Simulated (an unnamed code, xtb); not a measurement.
System: Ga₂, charge 0, multiplicity 3. SMILES: [Ga][Ga]

Atoms: Ga1, Ga2. Bonds: Ga1-Ga2.

Optimised bond lengths (Å) and angles (degrees) at several levels: GFN1-xTB with xtb; B3LYP-D3(BJ)/def2-TZVP with the unnamed code; PBE0/def2-TZVP with the unnamed code; wB97X-V/def2-TZVP with the unnamed code; MP2/def2-TZVP with the unnamed code.

```csv
coordinate,GFN1-xTB,B3LYP-D3(BJ)/def2-TZVP,PBE0/def2-TZVP,wB97X-V/def2-TZVP,MP2/def2-TZVP
Ga1-Ga2,2.353,2.739,2.697,___,2.714
```

Question: What belongs in the gaps?

Answer: 
- Ga1-Ga2, wB97X-V/def2-TZVP: 2.657
